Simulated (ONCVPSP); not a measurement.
## Cutoff test, Cm (Z = 96), ONCV

```json
{
  "Element": "Cm (Z = 96)",
  "Generator": "ONCVPSP 4.0.1",
  "Type": "optimised norm-conserving Vanderbilt (ONCV)",
  "Functional": "PBE",
  "Relativity": "scalar-relativistic",
  "Frozen core": "[Xe] 4f14 5d10",
  "Valence charge": "18",
  "Reference configuration": "5f7 6s2 6p6 6d1 7s2",
  "Partial waves": "6s+7s: rc 1.85 bohr, ncon 3, nbas 7, qcut 5.4 1/bohr, 2 projectors; 6p: rc 2.60 bohr, ncon 4, nbas 8, qcut 4.1 1/bohr, 2 projectors, debl 1.3 Ha; 6d: rc 2.95 bohr, ncon 4, nbas 9, qcut 3.8 1/bohr, 1 projector; 5f: rc 1.65 bohr, ncon 4, nbas 9, qcut 8.8 1/bohr, local",
  "Local potential": "the f channel",
  "Core correction": "Teter function, fcfact 5.25, rcfact 1.75"
}
```

**Question.** For each optimised wave give the share of its norm inside rc, the residual kinetic energy above qcut (Ha) and the cutoffs (Ha) for errors of 10, 1, 0.1 and 0.01 mHa per electron.

**Answer.**

```
         wave  norm inside rc  residual KE  10 mHa  1 mHa  0.1 mHa  0.01 mHa
           6s           0.882      1.0e-04     9.5   12.2     14.9      55.6
           7s           0.045      4.9e-05     7.6   11.2     13.8      24.0
           6p           0.933      3.6e-06     4.5    5.8      6.8       7.8
p projector 2           0.068      3.1e-05     3.5    4.9      6.1      19.5
           6d           0.522      2.9e-05     3.9    5.3      6.8      10.4
           5f           0.815      3.2e-04    31.6   36.4     72.0     130.9
```

The occupied waves need 36 Ha and 72 Ha for 1 and 0.1 mHa. Note: ghosts flagged at negative energy: s at -734.1 eV; GHOST(+) flagged for p at 18.0 eV. A true bound ghost makes a file unfit for plane-wave use. 1 of 4 tests not solved or not reliable.

The ONCVPSP run behind this took 6.5 s (wall time) on one thread (processor not recorded).
